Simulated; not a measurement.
Results of a calculation; reference values are marked as such.
Correlation energies from several functionals, in hartree. Species: Mn [Ar] 3d5 4s2; Ac3+ [Rn]; Lu+ [Xe] 4f14 6s2; N4+ [He] 2s1; Mg2+ [Ne]. Code: a radial shooting solver on a logarithmic mesh with Libxc functionals. Model: non-relativistic Kohn-Sham, LDA (Slater exchange, Perdew-Wang correlation), spin-polarised, spherical densities, point nucleus. Every spin shell is full or empty, so the densities are truly spherical. Functionals are evaluated on that one density, not self-consistently.

| functional | Mn | Ac3+ | Lu+ | N4+ | Mg2+ |
|---|---|---|---|---|---|
| PW92 | -2.0528 | -9.1866 | -7.1835 | -0.21435 | -0.81711 |
| Chachiyo | -2.0125 | -9.0910 | -7.1019 | -0.21072 | -0.80176 |
| PBE | -1.0415 | -5.4248 | -4.1648 | -0.056906 | -0.37332 |
| PBEsol | -1.2048 | -6.0652 | -4.6782 | -0.073729 | -0.43975 |
| P86 | -1.1910 | -6.0963 | -4.6957 | -0.065564 | -0.41721 |
| PW91 | -1.1370 | -5.8203 | -4.4774 | -0.069453 | -0.41123 |
| AM05 | -1.8798 | -8.6723 | -6.7482 | -0.18761 | -0.73655 |
| OP (B88) | -1.0375 | -4.6598 | -3.6786 | -0.078147 | -0.41205 |
| revTPSS | -1.0682 | -5.4650 | -4.2046 | -0.057635 | -0.38628 |
| r2SCAN | -1.0672 | -5.4707 | -4.2540 | -0.056080 | -0.36767 |
| Tao-Mo | -0.98199 | -5.3085 | -4.0666 | -0.039703 | -0.33714 |

Timing: 5 timed runs behind this needed 0.07 to 0.28 s of wall time each (median 0.15 s), on one thread (processor not recorded).
